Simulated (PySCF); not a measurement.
An unknown is described by computed data only.

Formula: C5H13AlBF2N.

- Rotational structure: rotational constants A, B, C: 1.681, 0.847, 0.672 GHz [PBE0-D3(BJ)/def2-SVP]
- Polarisability: 106.2 au [CAM-B3LYP/def2-SVPD]
- UV, first state: lowest singlet excitation: 6.24 eV (199 nm, f = 0.004) [TDDFT CAM-B3LYP/def2-SVPD]
- Valence photoelectron: vertical ionisation energy: 9.01 eV [ΔSCF CAM-B3LYP/def2-SVPD]
- NMR, other nuclei: isotropic shieldings of nuclei other than C and H, by class: 86 (1 B), 244 (1 N), 288 (2 F), 434 (1 Al) ppm [GIAO HF/pcSseg-1]
- Triplet: lowest triplet excitation (Tamm–Dancoff): 6.03 eV [TDA CAM-B3LYP/def2-SVPD]
- 1H NMR: chemical shifts (computed TMS as zero) by class: 3.73 (1 H), 3.63 (1 H), 2.46 (3 H), 2.34 (3 H), 1.89 (1 H), 1.79 (1 H), 1.25 (1 H), 0.15 (1 H), -0.03 (1 H) ppm [GIAO HF/pcSseg-1]
- UV, strongest line: among the 10 lowest singlet transitions: S8 at 7.35 eV (169 nm, f = 0.049) [TDDFT CAM-B3LYP/def2-SVPD]
- 13C NMR: chemical shifts (computed TMS as zero) by class: 48.4 (1 C), 42.4 (1 C), 35.7 (1 C), 21.7 (1 C), -1.1 (1 C) ppm [GIAO HF/pcSseg-1]

Gas-phase values; electronic properties from PySCF, density fitting. Levels stand in brackets. Isolated species at its PBE0-D3(BJ)/def2-SVP geometry (one conformer only). Each NMR value is the plain mean over a class of atoms that symmetry, rotation or inversion makes alike.

Q: Give a SMILES that accounts for the data.

A: Numbering: `[CH3:1][N+:2]1([CH3:3])[AlH2-:4][CH2:5][CH2:6][C@@H:7]1[B:8]([F:9])[F:10]`. 5 carbons fall into 5 classes; from least to most shielded: ring sp3 carbon bound to nitrogen [C7] (48.4 ppm), N-methyl carbon [C1] (42.4 ppm), N-methyl carbon [C3] (35.7 ppm), ring CH2 carbon [C6] (21.7 ppm), ring CH2 carbon [C5] (-1.1 ppm). Hydrogen classes from least to most shielded: 1 H on an aluminium bonded to C, N and 2 H, Al4 (3.73 ppm), 1 H on an aluminium bonded to C, N and 2 H, Al4 (3.63 ppm), 3 H on an N-methyl carbon, C1 (2.46 ppm), 3 H on an N-methyl carbon, C3 (2.34 ppm), 1 H on a ring CH2 carbon, C6 (1.89 ppm), 1 H on an sp3 carbon bound to nitrogen, C7 (1.79 ppm), 1 H on a ring CH2 carbon, C6 (1.25 ppm), 1 H on a ring CH2 carbon, C5 (0.15 ppm), 1 H on a ring CH2 carbon, C5 (-0.03 ppm). The other shieldings belong to: 86 ppm, three-coordinate boron [B8]; 244 ppm, nitrogen bonded to Al and 3 C [N2]; 288 ppm, boron-bound fluorine [F9/F10]; 434 ppm, aluminium bonded to C, N and 2 H [Al4]. The first electron is taken from the HOMO, whose largest Löwdin shares are 0.41 on a ring CH2 carbon, 0.21 on the aluminium bonded to C, N and 2 H, 0.09 on a ring CH2 carbon and 0.06 on an Al–H hydrogen. The optimised geometry has point group C1 and is an asymmetric top. Structure: `C[N+]1(C)[AlH2-][CH2]C[C@@H]1B(F)F`. The assignments are read from this structure; whether some other isomer fits the data as well wasn't checked. The mirror image fits equally.

Wall-clock times with 23 atoms in the input: HF/pcSseg-1 NMR shielding, 25 s; PBE0-D3(BJ)/def2-SVP geometry optimisation, 4.6 min; TDDFT CAM-B3LYP/def2-SVPD, 5.6 min. They ran on one thread of Arm Neoverse V2. This isn't a like-for-like benchmark. The hosts were shared with other jobs.
